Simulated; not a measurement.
Reactions of C₂H₈AlClSi (`[SiH3][CH2][AlH][CH2]Cl`).

Program: an electronic-structure code. Geometries: PBE0-D4/def2-TZVP. ΔE: electronic, gas phase. CCSD(T)/CBS is the MP2 limit (def2-TZVPP, def2-QZVPP) plus CCSD(T) − MP2 in def2-TZVPP, frozen cores. This one scheme is used for every species. DFT in def2-TZVPP. B3LYP here is the variant with VWN-RPA as its local correlation; programs differ in this. Elements past krypton have def2 core potentials. For Br, Ge, Se, Sn outer-core shells are correlated without core-valence functions, which leaves a few kJ/mol of doubt a bond. Scalar relativity is left out up to krypton. One conformer a species, not always the lowest. Close contacts that the SMILES don't draw, and that count in the energies: Cl···Al 2.48 Å in `[SiH3][CH2][AlH][CH2]Cl`; S···Al 2.50 Å in `[AlH2][O]CS[SiH3]`; Cl···Al 2.50 Å in `[SiH3][CH2][AlH][SiH2]Cl`; Cl···Al 2.46 Å in `C[SiH2][AlH][CH2]Cl`.

| reaction | CCSD/CBS(def2) (kJ/mol) | MP2/CBS(def2) (kJ/mol) | ωB97X-V (kJ/mol) | B3LYP-D4 (kJ/mol) | CCSD(T)/CBS(def2) (kJ/mol) |
| --- | --- | --- | --- | --- | --- |
| `[SiH3][CH2][AlH][CH2]Cl` + `O=CO` → `O=COC[SiH3]` + `[AlH2][CH2]Cl` | 134 | 145 | 128 | 127 | 137 |
| `[SiH3][CH2][AlH][CH2]Cl` + `[AlH2][O]CS[SiH3]` → `[SiH3][CH2][AlH][S][SiH3]` + `[AlH2][O]CCCl` | -127 | -121 | -117 | -118 | -119 |
| `[SiH3][CH2][AlH][CH2]Cl` + `[SeH][SiH2]Br` → `Cl[CH2][AlH][SeH]` + `[SiH3]C[SiH2]Br` | -54 | -52 | -50 | -50 | -52 |
| `[SiH3][CH2][AlH][CH2]Cl` + `FCCCl` → `[SiH3][CH2][AlH][Cl]` + `FCCCCl` | -202 | -203 | -197 | -195 | -198 |
| `[SiH3][CH2][AlH][CH2]Cl` + GeH₄ → `Cl[CH2][GeH3]` + `[AlH2][CH2][SiH3]` | 30 | 31 | 34 | 36 | 33 |
| `[SiH3][CH2][AlH][CH2]Cl` + `O[SiH](F)[SiH2]Cl` → `[SiH3][CH2][AlH][SiH2]Cl` + `O[SiH](F)CCl` | -3 | -5 | -3 | -2 | -5 |
| `[SiH3][CH2][AlH][CH2]Cl` + `[SiH3]S` → `[AlH2][CH2][SiH3]` + `S[SiH2]CCl` | 13 | 14 | 14 | 15 | 15 |
| `[SiH3][CH2][AlH][CH2]Cl` + `[SnH4]` → `Cl[CH2][SnH3]` + `[AlH2][CH2][SiH3]` | 33 | 31 | 40 | 41 | 35 |
| `[SiH3][CH2][AlH][CH2]Cl` + `C[SiH2][SnH2][CH3]` → `C[SiH2][AlH][CH2]Cl` + `[CH3][SnH2][CH2][SiH3]` | 44 | 47 | 44 | 47 | 43 |
| `[SiH3][CH2][AlH][CH2]Cl` + `B[SiH](N)Cl` → `[BH2][AlH][CH2][SiH3]` + `N[SiH](Cl)CCl` | 3 | 18 | 12 | 16 | 13 |

Largest T1 diagnostic: 0.016, for `O=CO`.

Wall-clock times of runs on species here (5 to 14 atoms): PBE0-D4/def2-TZVPP single point (29 runs), 0.6 to 8.5 s each on 2 to 4 threads, plus one NVIDIA H100 GPU for 2 of the runs; wB97X-V/def2-TZVPP single point (29 runs), 1.9 to 20 s each on 2 to 4 threads, plus one NVIDIA H100 GPU for 2 of the runs; PBE0-D4/def2-TZVP relaxation (29 runs), 2.5 s to 2.4 min each on 2 to 4 threads, plus one NVIDIA H100 GPU for 2 of the runs; PBE0-D4/def2-TZVP vibrational analysis (19 runs), 17 s to 5.4 min each on 2 to 4 threads. They ran on various AMD EPYC, Arm Neoverse and Intel Xeon processors (where recorded). Some hosts and some GPUs were shared with other jobs. The program was a development build.
